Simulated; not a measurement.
The numbers below are computed, except where a source is named.
Species: Mc. Configuration: [Rn] 5f14 6d10 7s2 7p3 (a chosen configuration; the ground configuration is not known). Level of theory: scalar-relativistic Kohn-Sham, PBEsol, spin-polarised, spherical densities, point nucleus; open shells are filled with parallel spins first (spin-orbit coupling, left out, can overturn this in heavy ions) (a radial shooting solver on a logarithmic mesh with Libxc functionals).

Unscreened Slater integrals over Kohn-Sham orbitals (hartree). They are taken over the spin-up orbitals.

F0(7p,7p): 0.28017
F2(7p,7p): 0.15077
F0(7p,7s): 0.32950
G1(7p,7s): 0.15025
F0(7p,6d): 0.34671
F2(7p,6d): 0.11249
G1(7p,6d): 0.048763
G3(7p,6d): 0.038723
F0(7p,6p): 0.35697
F2(7p,6p): 0.078651
G0(7p,6p): 0.011149
G2(7p,6p): 0.015558
F0(7s,7s): 0.43908
F0(7s,6d): 0.49611
G2(7s,6d): 0.16980
F0(7s,6p): 0.53010
G1(7s,6p): 0.066927
F0(6d,6d): 0.61017
F2(6d,6d): 0.32591
F4(6d,6d): 0.21976
F0(6d,6p): 0.69257
F2(6d,6p): 0.34591
G1(6d,6p): 0.39221
G3(6d,6p): 0.24840
F0(6p,6p): 0.83382
F2(6p,6p): 0.45743

Derived for the open shells (J is the average intra-shell exchange parameter used in DFT+U). 7p: J = F2/5 = 0.03015 hartree.

The calculation behind this took 5.7 s (wall time) on one thread (processor not recorded).
